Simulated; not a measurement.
Cm, 96 electrons, occupied as [Rn] 5f7 6d1 7s2. Calculated with a radial shooting solver on a logarithmic mesh with Libxc functionals: Dirac Kohn-Sham, RPBE, spin-unpolarised, spherical densities, point nucleus; open shells are shared between the two j in proportion to 2j + 1.

Spin-orbit splittings of the eigenvalues, e(l+1/2) - e(l-1/2), with zeta = 2 splitting/(2l+1) and mean radii in bohr:

shell  occ.  splitting (eV)  zeta (eV)  <r> j=l-1/2  <r> j=l+1/2
2p        6            4744       3163      0.04253      0.05334
3p        6            1106      737.1       0.1292       0.1486
3d       10           218.4      87.37       0.1278       0.1334
4p        6           294.4      196.3       0.2961       0.3337
4d       10           53.27      21.31       0.3287       0.3397
4f       14           14.38      4.110       0.3250       0.3303
5p        6           73.24      48.82       0.6352       0.7148
5d       10           10.93      4.373       0.7895       0.8171
5f        7           1.394     0.3984        1.214        1.255
6p        6           11.87      7.911        1.502        1.757
6d        1          0.5698     0.2279        3.057        3.361

Cost: the calculation behind this needed 0.23 s of wall time on one thread (processor not recorded).
